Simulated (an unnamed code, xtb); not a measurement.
Species: C2N, charge 0, multiplicity 2. SMILES: [C][N][C]

Atoms: C1, N2, C3. Bonds: C1-N2, N2-C3.

Optimised bond lengths (Å) and angles (degrees) at several levels: GFN1-xTB with xtb; GFN2-xTB with xtb; HF/def2-TZVP with the unnamed code; PBE/def2-TZVP with the unnamed code; B3LYP-D3(BJ)/def2-TZVP with the unnamed code; wB97X-V/def2-TZVP with the unnamed code; MP2/def2-TZVP with the unnamed code.

| coordinate | GFN1-xTB | GFN2-xTB | HF/def2-TZVP | PBE/def2-TZVP | B3LYP-D3(BJ)/def2-TZVP | wB97X-V/def2-TZVP | MP2/def2-TZVP |
|---|---|---|---|---|---|---|---|
| C1-N2 | 1.226 | 1.227 | 1.226 | 1.252 | 1.240 | 1.239 | 1.235 |
| N2-C3 | 1.226 | 1.227 | 1.226 | 1.252 | 1.240 | 1.239 | 1.235 |
| C1-N2-C3 | 180.0 | 180.0 | 180.0 | 180.0 | 180.0 | 180.0 | 180.0 |
